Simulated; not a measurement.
Results of a calculation; reference values are marked as such.
Species: Ac0.2+. Configuration: [Ar] 3d10 4s2 4p5.8 4d10 4f14 5s2 5p6 5d10 6s2 6p6 6d1 7s2 (fractional occupations, a model configuration). Level of theory: Dirac Kohn-Sham, PBE, spin-unpolarised, spherical densities, point nucleus; open shells are shared between the two j in proportion to 2j + 1 (a radial shooting solver on a logarithmic mesh with Libxc functionals).

Normalised radial functions P(r) = r R(r) (large component), r in bohr:

r,6p3/2,7s1/2,6d3/2
0.000662,0.0005,0.0152,0.0000
0.0007769,0.0006,0.0170,0.0000
0.0009117,0.0009,0.0189,0.0000
0.00107,0.0012,0.0210,0.0000
0.001256,0.0015,0.0232,0.0000
0.001473,0.0021,0.0256,0.0000
0.001729,0.0028,0.0280,0.0000
0.002029,0.0037,0.0306,0.0001
0.002381,0.0049,0.0331,0.0001
0.002794,0.0065,0.0356,0.0001
0.003279,0.0086,0.0379,0.0002
0.003848,0.0114,0.0399,0.0003
0.004516,0.0150,0.0413,0.0004
0.005299,0.0195,0.0419,0.0007
0.006219,0.0253,0.0416,0.0010
0.007298,0.0326,0.0398,0.0014
0.008564,0.0416,0.0364,0.0020
0.01005,0.0524,0.0309,0.0030
0.01179,0.0653,0.0231,0.0044
0.01384,0.0800,0.0129,0.0063
0.01624,0.0962,0.0004,0.0091
0.01906,0.1130,-0.0141,0.0131
0.02237,0.1289,-0.0294,0.0185
0.02625,0.1417,-0.0442,0.0257
0.0308,0.1483,-0.0563,0.0353
0.03614,0.1451,-0.0629,0.0473
0.04242,0.1280,-0.0613,0.0618
0.04978,0.0942,-0.0493,0.0783
0.05841,0.0424,-0.0262,0.0952
0.06855,-0.0242,0.0062,0.1103
0.08044,-0.0975,0.0424,0.1197
0.0944,-0.1629,0.0736,0.1188
0.1108,-0.2015,0.0891,0.1030
0.13,-0.1948,0.0794,0.0688
0.1526,-0.1316,0.0413,0.0167
0.179,-0.0171,-0.0181,-0.0476
0.2101,0.1223,-0.0804,-0.1116
0.2465,0.2416,-0.1203,-0.1583
0.2893,0.2907,-0.1155,-0.1699
0.3395,0.2353,-0.0587,-0.1348
0.3984,0.0770,0.0344,-0.0537
0.4676,-0.1396,0.1278,0.0575
0.5487,-0.3378,0.1786,0.1705
0.6439,-0.4365,0.1566,0.2518
0.7556,-0.3828,0.0598,0.2725
0.8867,-0.1760,-0.0805,0.2184
1.041,0.1298,-0.2112,0.0954
1.221,0.4489,-0.2794,-0.0735
1.433,0.6977,-0.2531,-0.2558
1.682,0.8224,-0.1319,-0.4189
1.973,0.8112,0.0547,-0.5369
2.316,0.6928,0.2584,-0.5962
2.718,0.5199,0.4309,-0.5979
3.189,0.3448,0.5389,-0.5537
3.743,0.2019,0.5694,-0.4785
4.392,0.1032,0.5259,-0.3854
5.154,0.0451,0.4278,-0.2863
6.048,0.0165,0.3066,-0.1947
7.098,0.0049,0.1939,-0.1207
8.329,0.0012,0.1070,-0.0674
9.775,0.0002,0.0504,-0.0331
11.47,0.0000,0.0198,-0.0140
13.46,0.0000,0.0064,-0.0050

6p3/2: eigenvalue -20.216 eV, 4 radial nodes at r = 0.0649, 0.183, 0.423, 0.976 bohr, <r> = 2.03 bohr, 90 % of the charge inside 2.93 bohr. 7s1/2: eigenvalue -5.033 eV, 6 radial nodes at r = 0.0163, 0.0666, 0.171, 0.377, 0.811, 1.89 bohr, <r> = 4.20 bohr, 90 % of the charge inside 6.09 bohr. 6d3/2: eigenvalue -3.792 eV, 3 radial nodes at r = 0.159, 0.432, 1.14 bohr, <r> = 3.26 bohr, 90 % of the charge inside 5.06 bohr.

Run time: the run behind this took 0.21 s of wall time on one thread (processor not recorded).
